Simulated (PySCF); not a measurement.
**Core levels of trans-Pt(CN)2(CNMe)2, C6H6N4Pt**

Geometry:
| atom | x (Å) | y (Å) | z (Å) |
| --- | --- | --- | --- |
| Pt1 | -0.011 | 0.000 | 0.003 |
| C2 | 2.002 | -0.006 | -0.032 |
| N3 | 3.165 | -0.010 | -0.053 |
| C4 | -0.003 | 1.957 | 0.003 |
| N5 | 0.008 | 3.117 | 0.001 |
| C6 | 0.023 | 4.522 | -0.004 |
| H7 | -0.087 | 4.895 | 1.024 |
| H8 | -0.810 | 4.899 | -0.615 |
| H9 | 0.975 | 4.881 | -0.420 |
| C10 | -2.025 | 0.006 | 0.039 |
| N11 | -3.188 | 0.010 | 0.061 |
| C12 | -0.015 | -1.957 | 0.004 |
| N13 | -0.015 | -3.117 | 0.007 |
| C14 | -0.012 | -4.523 | 0.011 |
| H15 | -0.083 | -4.894 | -1.021 |
| H16 | -0.872 | -4.892 | 0.587 |
| H17 | 0.919 | -4.889 | 0.465 |

[PySCF 2.14.0: core levels; PBE0/pcSseg-1 (x2c-TZVPall-2c with s functions decontracted on Pt), gas phase, finite nuclei, structure from PBE0-D3(BJ)/def2-SVP]

Spinor energies are not binding energies: they lack relaxation and carry the functional's self-interaction error, while the splittings of deep shells compare well with spectra.

Q: List the spinor energies −ε of Pt1 between 25 eV and 9 keV with their spin–orbit splittings (spin–orbit X2C-1e with SNSO screening).

A: 
```json
{"shell": "3s", "−ε (eV)": "3257.8", "splitting (eV)": ""}
{"shell": "3p1/2", "−ε (eV)": "2998.4", "splitting (eV)": "380.92"}
{"shell": "3p3/2", "−ε (eV)": "2617.4", "splitting (eV)": ""}
{"shell": "3d3/2", "−ε (eV)": "2187.1", "splitting (eV)": "81.83"}
{"shell": "3d5/2", "−ε (eV)": "2105.3", "splitting (eV)": ""}
{"shell": "4s", "−ε (eV)": "710.5", "splitting (eV)": ""}
{"shell": "4p1/2", "−ε (eV)": "600.0", "splitting (eV)": "91.06"}
{"shell": "4p3/2", "−ε (eV)": "509.0", "splitting (eV)": ""}
{"shell": "4d3/2", "−ε (eV)": "328.2", "splitting (eV)": "17.15"}
{"shell": "4d5/2", "−ε (eV)": "311.0", "splitting (eV)": ""}
{"shell": "4f5/2", "−ε (eV)": "78.44", "splitting (eV)": "3.40"}
{"shell": "4f7/2", "−ε (eV)": "75.04", "splitting (eV)": ""}
{"shell": "5s", "−ε (eV)": "108.41", "splitting (eV)": ""}
{"shell": "5p1/2", "−ε (eV)": "72.59", "splitting (eV)": "15.15"}
{"shell": "5p3/2", "−ε (eV)": "57.45", "splitting (eV)": ""}
```

Time and hardware: the PySCF run behind this (17 atoms in its input) took 21 min on one thread of Arm Neoverse V1, with a peak memory of 2.4 GiB. The host was shared with other jobs, which can slow a run.
